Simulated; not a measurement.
Results of a calculation; reference values are marked as such.
Fl21+, 93 electrons, occupied as [Hg] 5f(5/2: 6, 7/2: 5) 6p(1/2: 2, 3/2: 0) (not the ground configuration). Level of theory: Dirac Kohn-Sham, relativistic LDA (MacDonald-Vosko exchange, VWN5 correlation), spin-unpolarised, spherical densities, finite nucleus; Fermi nuclear charge, rms radius 6.1 fm (estimated from 0.836 A^(1/3) + 0.57 fm) (a radial shooting solver on a logarithmic mesh with Libxc functionals).

Normalised radial functions P(r) = r R(r) (large component), r in bohr:

```
   r/bohr * 5p3/2, o 6s1/2 (the largest magnitude, 1.63, reaches the edge; | marks zero, & curves that meet)
 0.002064                             *   o
 0.002731                             |*  o
 0.003613                             |*  o
 0.004781                             | *o
 0.006326                             | o*
  0.00837                             |o  *
  0.01107                            o|     *
  0.01465                          o  |      *
  0.01939                        o    |        *
  0.02565                        o    |        *
  0.03394                         o   |      *
  0.04491                             |o*
  0.05942                       *     |     o
  0.07862                 *           |      o
    0.104                   *         |  o
   0.1376                       o     |*
   0.1821                   o         |              *
    0.241                            o|              *
   0.3188                          *  |           o
   0.4218     *                       |          o
   0.5582  *                   o      |
   0.7385       o     *               |
   0.9771          o             *    |
    1.293                     o      *|
    1.711                           o *
    2.263                             &
    2.995                             &
```

5p3/2: eigenvalue -925.48 eV, 3 radial nodes at r = 0.0479, 0.134, 0.306 bohr, <r> = 0.524 bohr, 90 % of the charge inside 0.739 bohr. 6s1/2: eigenvalue -564.89 eV, 5 radial nodes at r = 0.00977, 0.0434, 0.114, 0.246, 0.505 bohr, <r> = 0.823 bohr, 90 % of the charge inside 1.14 bohr.

Time and hardware: the calculation behind this took 0.18 s on one thread (processor not recorded).
